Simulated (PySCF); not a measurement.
Calculated NMR data

[PySCF 2.14: coordinates at the GFN2-xTB level; NMR shieldings at PBE0/pcSseg-1/GIAO; one averaged value for each set of equivalent atoms; in vacuum; no relativistic terms; one computed conformer]

References, each an isolated molecule treated in the same way: ¹H, ¹³C vs TMS. Where no couplings were computed, multiplicities follow the n + 1 count of equivalent neighbours, and m marks all less simple cases (inequivalent or close neighbours, rings, F or P nearby). Acid and N–H amide carbonyl carbons lie up to 10 ppm further downfield in solution (hydrogen bonding). Shifts are as computed. Against solution values, carbons near 30 ppm lie about +3 ppm off and those near 130 ppm about +5 ppm. Of 1211 compounds with measured shifts, 218 miss one by over three times the rms of a fit or turn the order of signals round; such compounds aren't used in these exercises. OH and NH positions are gas-phase values without hydrogen bonding to other molecules.

Compound 1 (C7H15NO2). ¹H NMR (500 MHz, computed): δ 6.51 (br, 1H), 3.67 (t, 2H), 3.52 (sept, 1H), 3.02 (d, 3H), 2.34 (t, 2H), 1.24 (d, 6H). ¹³C{¹H} NMR (computed): δ 171.8, 76.6, 69.9, 41.0, 25.3, 23.8. Structure: SMILES C(CC(NC)=O)OC(C)C.

Compound 2 (C7H15NO2). ¹H NMR (500 MHz, computed): δ 5.93 (br, 1H), 3.78 (q, 1H), 3.36 (m, 1H), 3.10 (d, 3H), 1.29 (d, 3H), 1.19 (d, 3H), 1.14 (d, 3H). ¹³C{¹H} NMR (computed): δ 175.6 (C), 79.4 (CH), 73.6 (CH), 26.1 (CH3), 25.5 (CH3), 23.2 (CH3), 21.8 (CH3). Structure: `CNC(=O)[C@H](C)OC(C)C`.

Run times: of two timed runs behind this (PBE0/pcSseg-1 NMR shielding; inputs of 25 atoms), the shorter took 46 s of wall time and the longer 54 s, on one thread of Arm Neoverse V1 (where recorded). Some hosts were shared with other jobs.
